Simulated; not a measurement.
Basis sets compared for Cu(IH)H (C3H5CuN2). Charge 0, multiplicity 1. Geometry PBE-D4/def2-SVP. The program on 4 threads of Arm Neoverse V1 on a shared host; times are rough, and most runs start from earlier orbitals.

Cartesian coordinates in Å:
```
C -0.413 0.417 -0.411
C 0.668 -1.408 0.478
C 1.036 -0.314 1.219
Cu -1.506 1.522 -1.500
N -0.202 -0.934 -0.492
N 0.369 0.765 0.658
H -0.654 -1.506 -1.205
H 0.954 -2.460 0.567
H 1.705 -0.225 2.080
H 0.432 1.729 0.984
H -2.388 2.414 -2.379
```

Binding counts from free atoms (C triplet, Cu doublet, N quartet, H doublet) in the same basis, without a counterpoise term.

```json
{"level": "PBE-D4/def2-SVP", "functions": "126", "energy (Eh)": "-1866.4257", "HOMO (eV)": "-4.11", "LUMO (eV)": "-1.08", "binding per atom (eV)": "4.38", "wall time": "1.6 s"}
{"level": "PBE0-D4/def2-SVP", "functions": "126", "energy (Eh)": "-1866.4328", "HOMO (eV)": "-5.16", "LUMO (eV)": "-0.16", "binding per atom (eV)": "4.21", "wall time": "2 s"}
```

Task: Estimate the rows for PBE-D4/def2-TZVP (with forces), PBE0-D4/def2-TZVP.

Result: 
```json
{"level": "PBE-D4/def2-TZVP (with forces)", "functions": "230", "energy (Eh)": "-1866.9266", "HOMO (eV)": "-4.38", "LUMO (eV)": "-1.36", "binding per atom (eV)": "4.28", "wall time": "3.6 s"}
{"level": "PBE0-D4/def2-TZVP", "functions": "230", "energy (Eh)": "-1866.9218", "HOMO (eV)": "-5.41", "LUMO (eV)": "-0.41", "binding per atom (eV)": "4.13", "wall time": "4.8 s"}
```
